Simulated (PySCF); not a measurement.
Species: C4H7F3GeS.
SMILES with atom numbers: `[F:1][C:2]([F:3])([F:4])[S:5][CH:6]1[CH2:7][GeH2:8][CH2:9]1`

Geometry (PBE0-D3(BJ)/def2-SVP, Å), atoms numbered from 1 in this order:
```xyz
16
C4H7F3GeS angstrom
F      3.8522    0.0917    0.8331
C      2.7077    0.0591    0.1596
F      2.7922   -0.8987   -0.7658
F      2.5852    1.2132   -0.4999
S      1.3635   -0.2325    1.3277
C     -0.0261   -0.3844    0.1486
C     -1.3126   -0.8342    0.8683
Ge    -2.3203    0.1668   -0.5156
C     -0.4805    0.8932   -0.5812
H      0.2678   -1.1514   -0.5853
H     -1.4346   -0.3142    1.8326
H     -1.4253   -1.9146    1.0251
H     -3.4658    1.0868   -0.0607
H     -2.7421   -0.6714   -1.7345
H     -0.4138    1.7702    0.0812
H      0.0336    1.1184   -1.5237
```

NICS = −σ at a ghost point: NICS(0) at the centroid of the ring atoms, NICS(1) 1 Å to either side along the normal of their mean plane, zz for the tensor component along that normal. Level: GIAO KT3/pcSseg-1 (PySCF, non-relativistic, gas phase) on the PBE0-D3(BJ)/def2-SVP geometry, one conformer. Spin–orbit coupling is left out although an atom past zinc is present.

Ring bond lengths (Å): C6–C7 1.541, C7–Ge8 1.983, Ge8–C9 1.979, C9–C6 1.540.

**Question.** What do the NICS probes read (ppm)?

**Answer.** 
```json
{"ring": "C6–C7–Ge8–C9", "type": "4-membered ring with Ge; formal bonds all single", "NICS(0)": "-2.4", "NICS(1), two faces": "-1.7 / -1.9", "NICS(1)zz, two faces": "5.4 / 4.1", "rms pucker (Å)": "0.16", "centre to ring atoms, mean (Å)": "1.23"}
```

**Question.** What do they say, and how far can they be read as aromaticity?

**Answer.** 
- C6–C7–Ge8–C9: mean NICS(1)zz 4.7 ppm, deshielded. C6, C7, Ge8, C9 have four or more neighbours, so the value isn't read as a sign of a π ring current.

**Question.** What are the shieldings of the ring atoms and their hydrogens in the same run (means over atoms taken as equivalent)?

**Answer.** 
```csv
atoms,environment,σ isotropic (ppm),"principal values of the symmetric part, first atom (ppm)"
C6,sp3 carbon bound to sulfur,135.4,"106.9, 140.1, 159.1"
C7 (×2),sp3 carbon bound to germanium,154.0,"128.0, 158.1, 187.3"
Ge8,germanium bonded to 2 C and 2 H,1459.1,"1404.8, 1451.3, 1521.1"
H10,methine hydrogen,27.11,"22.7, 28.7, 29.9"
H11 (×2),methylene hydrogen,29.53,"25.9, 29.1, 33.9"
H12 (×2),methylene hydrogen,29.29,"24.8, 26.7, 37.0"
H13,Ge–H hydrogen,26.62,"20.5, 21.5, 37.8"
H14,Ge–H hydrogen,26.79,"21.1, 22.3, 37.0"
```

**Question.** How do the values depend on the level or the medium?

**Answer.** 
| level | NICS(0), C6–C7–Ge8–C9 | mean NICS(1)zz, C6–C7–Ge8–C9 |
| --- | --- | --- |
| KT3/pcSseg-1, gas | -2.4 | 4.7 |
| PBE0/pcSseg-1, gas | -2.6 | 4.7 |
| PBE0/pcSseg-1, IEF-PCM benzene | -2.6 | 4.7 |
| PBE0/pcSseg-1, IEF-PCM dimethylsulfoxide | -2.6 | 4.7 |

The geometry is the same throughout; the continuum's cavity takes Bondi-type radii × 1.2.

Wall times with 16 atoms in the input: PBE0/pcSseg-1 NMR shielding (3 runs), 90 s to 1.8 min each; KT3/pcSseg-1 NMR shielding, 2.2 min. They ran on one thread of Intel Xeon at 2.5 GHz. The times give a sense of scale, and aren't a controlled comparison. The machines were shared, so the times are rough.
